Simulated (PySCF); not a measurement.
Two-component Hartree-Fock for Np⁸⁴⁺ (neptunium, charge +84)

Start: [He] 2s2 2p5; 2p1/2 filled at m_j = +1/2; 2p3/2 filled at m_j = -3/2, -1/2, +1/2, +3/2. Calculated with PySCF 2.14 in an uncontracted even-tempered set (16 s from 82 bohr⁻², ratio 2.4; 14 p from 110 bohr⁻², ratio 2.4; 5 d from 360 bohr⁻², ratio 2.6; 4 f from 540 bohr⁻², ratio 2.6): generalised Hartree-Fock with the X2C-1e Hamiltonian and a Gaussian nucleus; one run each with spin-orbit coupling (SO) screened by Boettger's factors, then bare. This is a chosen level, not necessarily the ground level.

```json
{"spinor shell": "1s1/2", "electrons": "2", "ε, screened SO (eV)": "-128830.0", "ε, bare SO (eV)": "-128829.6", "weight of nominal j (bare SO)": "1.000", "rms radius, bare SO (bohr)": "0.0150"}
{"spinor shell": "2s1/2", "electrons": "2", "ε, screened SO (eV)": "-31209.6", "ε, bare SO (eV)": "-31209.6", "weight of nominal j (bare SO)": "1.000", "rms radius, bare SO (bohr)": "0.0597"}
{"spinor shell": "2p1/2", "electrons": "1", "ε, screened SO (eV)": "-30619.7", "ε, bare SO (eV)": "-30713.0", "weight of nominal j (bare SO)": "1.000", "rms radius, bare SO (bohr)": "0.0496"}
{"spinor shell": "2p3/2", "electrons": "4", "ε, screened SO (eV)": "-26377.6", "ε, bare SO (eV)": "-26356.3", "weight of nominal j (bare SO)": "1.000", "rms radius, bare SO (bohr)": "0.0589"}
```

```csv
quantity,screened SO,bare SO
E (hartree),-17516.47618,-17516.75161
M_J,1/2,1/2
⟨J²⟩,0.750,0.750
⟨L²⟩,2.051,2.053
⟨S²⟩,0.801,0.803
```

Each row is a mean over spinors that exchange with the open shell spreads.

Breit and QED terms are absent; they matter most for the inner s and p1/2 levels.

Densities and radii are taken from the X2C orbitals without a picture-change correction, which distorts them close to the nucleus.
